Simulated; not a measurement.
Es14+, 85 electrons, occupied as [Hg] 5f3 6p2 (not the ground configuration).

Calculated with a radial shooting solver on a logarithmic mesh with Libxc functionals: Dirac Kohn-Sham, PBE, spin-unpolarised, spherical densities, point nucleus; open shells are shared between the two j in proportion to 2j + 1.

Energy parts (Ry):
| part | energy |
|---|---|
| total | -67900.4421 |
| kinetic | 87432.5218 |
| electron-nucleus | -177563.1205 |
| Hartree | 23309.3236 |
| exchange-correlation | -1079.1669 |

Orbitals (lengths in bohr, moments of r in powers of bohr; <r^-3> diverges for s and p1/2; r(max) is where P^2 peaks):
orbital,occ.,eigenvalue (Ry),r(max),<r^4>,<r>,<r^-3>,small-component weight
1s1/2,2,-10234.30,0.007033,1.303e-07,0.01216,-,1.52e-01
2s1/2,2,-1982.765,0.04315,0.00001700,0.05021,-,3.64e-02
2p1/2,2,-1915.789,0.03012,9.514e-06,0.04023,-,3.65e-02
2p3/2,4,-1507.336,0.04002,0.00002061,0.05149,46280,2.98e-02
3s1/2,2,-526.8917,0.1224,0.0006042,0.1313,-,1.26e-02
3p1/2,2,-496.6789,0.1129,0.0005062,0.1228,-,1.26e-02
3p3/2,4,-400.7292,0.1323,0.0008864,0.1430,11860,1.06e-02
3d3/2,4,-354.7773,0.1012,0.0005500,0.1227,2126,1.05e-02
3d5/2,6,-336.2390,0.1062,0.0006419,0.1285,1562,1.00e-02
4s1/2,2,-154.3946,0.2715,0.01179,0.2833,-,4.72e-03
4p1/2,2,-140.5401,0.2669,0.01180,0.2806,-,4.61e-03
4p3/2,4,-114.5540,0.3037,0.01937,0.3190,3268,3.85e-03
4d3/2,4,-93.11380,0.2904,0.01942,0.3128,559.3,3.64e-03
4d5/2,6,-88.47820,0.3005,0.02213,0.3238,398.7,3.46e-03
4f5/2,6,-60.26556,0.2511,0.02067,0.3066,103.1,3.12e-03
4f7/2,8,-58.98214,0.2554,0.02198,0.3119,95.52,3.05e-03
5s1/2,2,-50.21883,0.5518,0.1864,0.5729,-,1.66e-03
5p1/2,2,-44.51052,0.5633,0.2134,0.5894,-,1.56e-03
5p3/2,4,-37.62224,0.6344,0.3406,0.6638,870.9,1.29e-03
5d3/2,4,-29.22888,0.6680,0.4757,0.7133,132.4,1.10e-03
5d5/2,6,-28.14675,0.6891,0.5364,0.7356,93.80,1.05e-03
6s1/2,2,-21.02861,1.078,2.481,1.107,-,5.76e-04
6p1/2,0.666667,-18.87042,1.132,3.089,1.167,-,5.25e-04
5f5/2,1.28571,-18.40673,0.7714,1.104,0.8617,17.97,7.46e-04
5f7/2,1.71429,-18.18813,0.7823,1.161,0.8732,16.63,7.29e-04
6p3/2,1.33333,-16.92569,1.260,4.568,1.289,251.8,4.50e-04
6d3/2,0,-13.81946,1.403,7.234,1.440,37.12,3.75e-04
6d5/2,0,-13.51402,1.440,7.906,1.474,26.78,3.63e-04
7s1/2,0,-11.65063,1.925,20.38,1.888,-,2.68e-04
7p1/2,0,-10.68555,2.034,25.28,1.989,-,2.50e-04
6f5/2,0,-10.03127,1.757,17.12,1.774,5.578,2.76e-04
6f7/2,0,-9.96259,1.774,17.65,1.787,5.226,2.73e-04
7p3/2,0,-9.86904,2.207,34.02,2.143,109.0,2.27e-04

The highest occupied level is 6p3/2 at -230.29 eV. The density falls to 0.001 e/bohr^3 at r = 2.37 bohr.

The run behind this took 0.31 s (wall time) on one thread (processor not recorded).
